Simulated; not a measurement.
**Match the barriers**

Saddle point of C₂H₁₀BN, closed shell (C₂H₈BN ([CH3][B]([CH3])[NH2]) + H₂ → C₂H₇B ([CH3][BH][CH3]) + NH₃ (still joined by a long B–N bond); bonds formed: B1–H6, N2–H5; bonds broken: H5–H6; bonds weakened to dative contacts: B1–N2), PBE0-D4/def2-TZVP structure:

```
14
angstrom
B -0.1185 0.1510 0.0087
N 1.1397 0.8087 0.7109
C -0.8412 -0.9437 0.9037
C 0.0770 -0.0810 -1.5500
H -0.0264 1.4693 0.5067
H -0.9251 1.2878 0.1066
H 1.3855 0.4862 1.6326
H 1.9441 1.0110 0.1399
H -0.2398 -1.8611 0.9041
H -1.8291 -1.2094 0.5176
H -0.9700 -0.6414 1.9482
H 0.7371 -0.9434 -1.7044
H 0.5319 0.7706 -2.0668
H -0.8651 -0.3045 -2.0578
```

Basis: def2-TZVPP, with def2-QZVPP for the basis limit; cores frozen in the correlated methods. B3LYP uses VWN-RPA correlation. Extrapolation: Hartree–Fock as exp(−7.88 √X), correlation as X^−2.97. Four methods, as single points on the PBE0-D4 structures, gave these electronic barriers from the start structure: 36.59, 43.99, 46.60, 57.04 kcal/mol.

(1) The methods were, in alphabetical order, B3LYP-D4, BHLYP-D4, HF, PBE-D4. Which gave which? (Judge from chemistry; the calculation decides.)

No T1 diagnostic of these runs exceeds 0.011.

## Answers

(1) By the calculation: PBE-D4 36.59; B3LYP-D4 43.99; BHLYP-D4 46.60; HF 57.04 kcal/mol. For comparison, CCSD(T) at an estimated basis limit (MP2 extrapolated from triple and quadruple zeta, plus CCSD(T) − MP2 in triple zeta) gives 43.44 kcal/mol.

Labels in which every atom is bracketed show which atoms are joined, not bond orders.

For scale, one of the runs: CCSD(T)/def2-TZVPP, 264 basis functions, launched by `dft run in.yaml --threads 4 --pin off --events-out ev --progress --plain --max-ram 9574MiB`. The run took 2.8 min on 4 CPU threads of an Intel Xeon (shared host), with 6.8 GiB of host memory at its peak.
